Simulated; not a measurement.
Born–Oppenheimer molecular dynamics of BBrCl$_{2}$H$_{2}$ (6 atoms, charge 0, multiplicity 1). It starts at the highest image of a converged band, a first-order saddle point between two minima.

Computed with RKS PBE/def2-SVP.

| Item | Value |
| --- | --- |
| ensemble | NVE (velocity Verlet) |
| time step | 0.5 fs |
| steps asked | 200 |
| starting velocities drawn for | 100 K |
| seed | 10731 |

First frame:

```xyz
6
Properties=species:S:1:pos:R:3
B 0.020 -0.368 0.131
Br 1.044 1.596 -0.503
Cl 0.400 -1.638 -1.046
Cl 0.234 -0.609 1.873
H -0.520 0.916 -0.352
H -1.178 0.104 -0.103
```

What does the run give?

The run went to its last step.

```yaml
steps_done: 200
time_covered: 100 fs
mean_temperature_over_the_second_half: 1732 K
spread_of_the_potential_energy_over_the_second_half: 28.5 meV per atom
mean_potential_energy_of_the_second_half_above_the_start: -140.7 meV per atom
```

The conserved energy stayed within 0.05 meV per atom of its start (net change -0.013 meV per atom), so the integration is sound. The system heated up, since it started high on the potential surface and ran downhill. A run of 0.1 ps of so small a system gives no equilibrium averages. The orbitals stay closed-shell, which can raise the energy where a bond breaks towards radicals; this wasn't checked here.

What happens to the structure?

The step under study would form B1–H6, Br2–H5 and break B1–Br2, H5–H6. These pairs go: B1–H6 1.31 → 5.80 Å, Br2–H5 1.71 → 7.25 Å, B1–Br2 2.30 → 2.02 Å, H5–H6 1.07 → 0.78 Å. In the last frame they stand as before the step (other bonds may differ from the relaxed reactants and products). It ends as BBrCl2 + H2. Pairs count as bonded within 1.25 times the sum of covalent radii (0.12 Å more for H–H). This is one draw of velocities; another would differ in detail.

How do temperature and energy run in time?


| time (fs) | T (K) | potential energy less start (eV) | conserved less start (meV/atom) |
| --- | --- | --- | --- |
| 0.0 | 100 | 0.000 | 0.00 |
| 3.0 | 81 | 0.010 | 0.01 |
| 6.0 | 58 | 0.022 | 0.01 |
| 9.0 | 50 | 0.026 | 0.01 |
| 12.0 | 63 | 0.019 | 0.01 |
| 15.0 | 87 | 0.007 | 0.01 |
| 18.0 | 108 | -0.004 | 0.01 |
| 21.0 | 164 | -0.033 | 0.01 |
| 24.0 | 242 | -0.073 | 0.01 |
| 27.0 | 355 | -0.132 | 0.01 |
| 30.0 | 504 | -0.209 | 0.02 |
| 33.0 | 690 | -0.305 | 0.00 |
| 36.0 | 887 | -0.407 | 0.00 |
| 39.0 | 1095 | -0.514 | 0.01 |
| 42.0 | 1321 | -0.631 | 0.00 |
| 45.0 | 1570 | -0.760 | -0.02 |
| 48.0 | 1833 | -0.896 | -0.01 |
| 51.0 | 2067 | -1.017 | -0.01 |
| 54.0 | 2170 | -1.070 | -0.03 |
| 57.0 | 2074 | -1.021 | -0.04 |
| 60.0 | 1814 | -0.886 | -0.02 |
| 63.0 | 1530 | -0.739 | 0.03 |
| 66.0 | 1366 | -0.655 | 0.03 |
| 69.0 | 1338 | -0.640 | 0.00 |
| 72.0 | 1361 | -0.652 | -0.02 |
| 75.0 | 1348 | -0.646 | -0.01 |
| 78.0 | 1314 | -0.627 | 0.02 |
| 81.0 | 1377 | -0.660 | 0.02 |
| 84.0 | 1598 | -0.775 | -0.01 |
| 87.0 | 1891 | -0.926 | -0.02 |
| 90.0 | 2097 | -1.033 | -0.02 |
| 93.0 | 2141 | -1.055 | -0.01 |
| 96.0 | 2071 | -1.019 | -0.02 |
| 99.0 | 1942 | -0.952 | -0.02 |

Time of the run: 4.4 min on 2 threads of Arm Neoverse V1 (shared host), peak memory 0.13 GiB.
